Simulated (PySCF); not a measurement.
Order these species by their calculated properties.

All species are isolated and taken at one optimised geometry, non-relativistic unless stated; the electronic structure was computed with PySCF and density fitting.

The conformers computed, where there is a choice (atom-mapped SMILES and torsion angles):
- `[H]/[N:9]=[C:8]\[SiH2:7][CH2:6][C:3]([C:2]#[N:1])([F:4])[F:5]`: C2–C3–C6–Si7 -179°, C3–C6–Si7–C8 75°, C6–Si7–C8–N9 -117°
- `[CH3:1][CH:2][C@@H:3]([F:4])[CH2:5][O:6][CH2:7][CH3:8]`: C1–C2–C3–F4 -39°, C2–C3–C5–O6 155°, C3–C5–O6–C7 71°, C5–O6–C7–C8 172°
- `[CH+:1]=[C:2][SiH2:3][C@@H:4]([C:5]#[N:6])[N:7]=[CH2:8]`: C2–Si3–C4–C5 61°, Si3–C4–N7–C8 -7°
- `[CH2-:1][C:2]([CH2:3][CH3:4])[CH:5]1[CH2:6][CH2:7]1`: C1–C2–C3–C4 -69°, C1–C2–C5–C6 -151°
- `[CH3:1][O:2][C:3]([CH3:4])([CH3:5])[CH2:6][CH:7][F:8]`: C1–O2–C3–C4 -173°, O2–C3–C6–C7 -65°, C3–C6–C7–F8 134°
- `[CH3:1][CH2:2][CH2:3][C@@:4]1([F:5])[CH:6][S:7]1`: C1–C2–C3–C4 71°, C2–C3–C4–F5 -83°

(1) Rank by smallest rotational constant, lowest first (GFN2-xTB).
A. `[C](CC)(C1CC1)[CH2-]` [radical]
B. `C[CH][C@@H](F)COCC` [radical]
C. `C#C[Si@@H]1[SiH][SiH2][Si@H]1Cl` [radical]
D. `[H]/N=[C]\[SiH2]CC(F)(F)C#N` [radical]
E. `[CH+]=[C][SiH2][C@@H](C#N)N=C` [radical]
F. `COC(C)(C)C[CH]F` [radical]

(2) By how much do the two ends of that ranking differ?

(3) Rank by isotropic g value, lowest first (unrestricted B3LYP/pcH-1, mean-field spin–orbit at GFN2-xTB geometries).
A. `C#C[Si@@H]1[SiH][SiH2][Si@H]1Cl` [radical]
B. `[H]/N=[C]\[SiH2]CC(F)(F)C#N` [radical]
C. `COC(C)(C)C[CH]F` [radical]
D. `[CH+]=[C][SiH2][C@@H](C#N)N=C` [radical]
E. `CCC[C@]1(F)S[CH]1` [radical]

Results:

(1) C (0.563 GHz), D (0.752 GHz), B (0.834 GHz), E (0.898 GHz), F (1.220 GHz), A (1.554 GHz).

(2) By 0.991 GHz, between `[CH2-][C](CC)C1CC1` [charge -1 and doublet state] and `C#C[Si@@H]1[SiH][SiH2][Si@H]1Cl` [doublet state].

(3) B (2.00129), D (2.00332), C (2.00373), A (2.00464), E (2.00613).

Run times: 7 timed runs behind this (inputs of 13 to 20 atoms) took 62 s to 1.8 min of wall time each (median 92 s), on one thread of various Arm Neoverse and Intel Xeon processors. The hosts were shared with other jobs.
